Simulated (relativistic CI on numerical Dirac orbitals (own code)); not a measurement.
**Md³⁺: 6p photoemission**

Computed with this model: Dirac-Coulomb-Breit CI, separate exchange-only KLI orbitals for each configuration, QED by a radiative potential, multiplet model of photoemission in the sudden approximation, unscaled Slater integrals; configurations [Rn] 5f12 → [Xe] 4f14 5d10 5f12 6s2 6p5; 300 K; Lorentzian 0.56 eV and Gaussian 0.5 eV FWHM. Energies are those of the free ion, without screening or charge transfer. The energies are binding energies and can lie tens of eV above those of solids. S is read from ⟨S²⟩ = S(S + 1).

free ion: ground-state S = 0.98, centroid 61.18 eV. Peaks (eV, height): 54.5 (100), 56.8 (23), 73.1 (40), 73.8 (45).

Strongest unbroadened transitions for free ion:

```csv
Energy (eV),Relative strength
54.33,100.0
54.48,80.9
54.75,12.3
54.80,45.2
54.92,23.5
56.29,1.1
56.77,36.6
56.99,5.4
57.26,3.7
57.84,9.4
58.05,5.5
59.06,2.0
73.05,74.5
73.87,86.5
74.31,0.1
74.70,0.3
76.44,0.2
77.60,0.4
```
